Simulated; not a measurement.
Species: Rf+. Configuration: [Rn] 5f14 7s2 6f1 (not the ground configuration). Calculated with a radial shooting solver on a logarithmic mesh with Libxc functionals: scalar-relativistic Kohn-Sham, PBE, spin-polarised, spherical densities, finite nucleus; open shells are filled with parallel spins first (spin-orbit coupling, left out, can overturn this in heavy ions); Fermi nuclear charge, rms radius 5.95 fm (estimated from 0.836 A^(1/3) + 0.57 fm).

X-ray form factor f0, the Fourier transform of the density (f0(0) = 103):

sin(theta)/lambda (1/angstrom),f0 (electrons)
0.05,101.144
0.1,97.889
0.15,93.819
0.2,89.204
0.25,84.445
0.3,79.737
0.4,70.927
0.5,63.359
0.6,57.105
0.8,47.664
1,40.893
1.25,34.592
1.5,29.593
2,21.759

Time and hardware: the run behind this needed 0.45 s (wall time) on one thread (processor not recorded).
